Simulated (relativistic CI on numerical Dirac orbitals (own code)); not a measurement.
# Inner-shell lines of Hf LIX

Method of calculation: Dirac-Coulomb-Breit CI, separate exchange-only KLI orbitals for each configuration, model QED (radiative potential, 1s self-energy scaled to tabulated hydrogen-like ionisation energies), unscaled Slater integrals (own radial code, finite nucleus).

CI space (outside the closed core 1s2 2p6): 2s²3s²3p², 2s3s²3p³, 2s3s²3p²4p, 2s3s3p³4p, 2s²3s3p³, 2s3s3p⁴. Levels of other configurations are missing.

The table holds the strongest lines. The upper levels have an inner-shell vacancy. Auger decay, open to those above the ionisation limit, is not computed, and radiative decays to configurations outside the model are missing too. Absolute energies can be off by a few tenths of a per cent, so close lines can change order. LS names give the leading component, which can be well under half, for lower levels too. Brackets number the levels in order of energy.

```tsv
λ (Å)	Upper	Lower	A (s⁻¹)	gA (s⁻¹)
1.30411	2s3s²3p³ ⁵S°2 [18]	2s²3s²3p² ³P2 [6]	1.49e+14	7.47e+14
1.30313	2s3s²3p³ ³P°2 [16]	2s²3s²3p² ¹D2 [3]	2.36e+14	1.18e+15
1.30301	2s3s3p⁴ ³D3 [34]	2s²3s3p³ ³P°2 [14]	3.07e+14	2.15e+15
1.303	2s3s²3p³ ³S°1 [19]	2s²3s²3p² ³P2 [6]	3.35e+14	1.01e+15
1.30236	2s3s²3p³ ³D°3 [20]	2s²3s²3p² ³P2 [6]	3.19e+14	2.23e+15
1.30228	2s3s3p⁴ ³P2 [25]	2s²3s3p³ ³D°3 [9]	3.34e+14	1.67e+15
1.30226	2s3s²3p³ ¹P°1 [17]	2s²3s²3p² ¹D2 [3]	4.20e+14	1.26e+15
1.30207	2s3s3p⁴ ⁵P3 [24]	2s²3s3p³ ⁵S°2 [8]	2.52e+14	1.76e+15
1.30182	2s3s²3p³ ³P°2 [16]	2s²3s²3p² ³P1 [2]	2.40e+14	1.20e+15
1.30146	2s3s²3p³ ¹D°2 [21]	2s²3s²3p² ³P2 [6]	1.82e+14	9.10e+14
1.26308	2s3s3p⁴ ⁵P3 [24]	2s²3s3p³ ³P°2 [4]	1.43e+14	1.00e+15
1.2611	2s3s3p⁴ ³D1 [27]	2s²3s3p³ ³D°1 [5]	6.26e+14	1.88e+15
1.26092	2s3s²3p³ ³D°3 [20]	2s²3s²3p² ¹D2 [3]	1.24e+14	8.67e+14
1.26068	2s3s²3p³ ¹P°1 [17]	2s²3s²3p² ³P0 [1]	4.61e+14	1.38e+15
1.26036	2s3s3p⁴ ³P2 [25]	2s²3s3p³ ³P°2 [4]	5.88e+14	2.94e+15
1.2603	2s3s²3p³ ³S°1 [19]	2s²3s²3p² ³P1 [2]	5.71e+14	1.71e+15
1.26014	2s3s3p⁴ ³D3 [34]	2s²3s3p³ ³D°3 [9]	3.41e+14	2.39e+15
1.26008	2s3s²3p³ ¹D°2 [21]	2s²3s²3p² ¹D2 [3]	5.97e+14	2.99e+15
1.25922	2s3s²3p³ ³P°2 [30]	2s²3s²3p² ³P2 [6]	3.66e+14	1.83e+15
1.25849	2s3s²3p³ ¹P°1 [31]	2s²3s²3p² ³P2 [6]	5.71e+14	1.71e+15
1.25846	2s3s²3p³ ³P°1 [23]	2s²3s²3p² ¹D2 [3]	2.96e+14	8.88e+14
1.25817	2s3s3p⁴ ³S1 [40]	2s²3s3p³ ³P°2 [14]	5.80e+14	1.74e+15
1.25793	2s3s3p⁴ ³D2 [35]	2s²3s3p³ ³D°3 [9]	4.69e+14	2.34e+15
1.25776	2s3s3p⁴ ³S1 [26]	2s²3s3p³ ³P°2 [4]	3.04e+14	9.11e+14
1.00328	2s3s3p³4p ³D3 [62]	2s²3s3p³ ³P°2 [4]	1.13e+14	7.94e+14
1.00161	2s3s²3p²4p ³D°3 [50]	2s²3s²3p² ¹D2 [3]	1.21e+14	8.44e+14
1.00046	2s3s²3p²4p ³D°3 [90]	2s²3s²3p² ³P2 [6]	1.25e+14	8.76e+14
0.992471	2s3s3p³4p ⁵P3 [78]	2s²3s3p³ ³P°2 [4]	1.19e+14	8.32e+14
0.992184	2s3s3p³4p ³P1 [79]	2s²3s3p³ ³P°2 [4]	1.86e+14	5.57e+14
0.991199	2s3s²3p²4p ³D°1 [45]	2s²3s²3p² ³P0 [1]	2.03e+14	6.08e+14
0.990948	2s3s²3p²4p ³D°2 [56]	2s²3s²3p² ³P1 [2]	1.71e+14	8.57e+14
0.990901	2s3s²3p²4p ¹F°3 [64]	2s²3s²3p² ¹D2 [3]	1.96e+14	1.37e+15
0.990431	2s3s²3p²4p ³P°2 [102]	2s²3s²3p² ³P2 [6]	1.60e+14	7.99e+14
0.990321	2s3s²3p²4p ³D°3 [104]	2s²3s²3p² ³P2 [6]	1.42e+14	9.93e+14
0.990207	2s3s²3p²4p ¹D°2 [67]	2s²3s²3p² ¹D2 [3]	1.28e+14	6.42e+14
```

Run time: the calculation behind this took 0.33 s on one thread (processor not recorded).
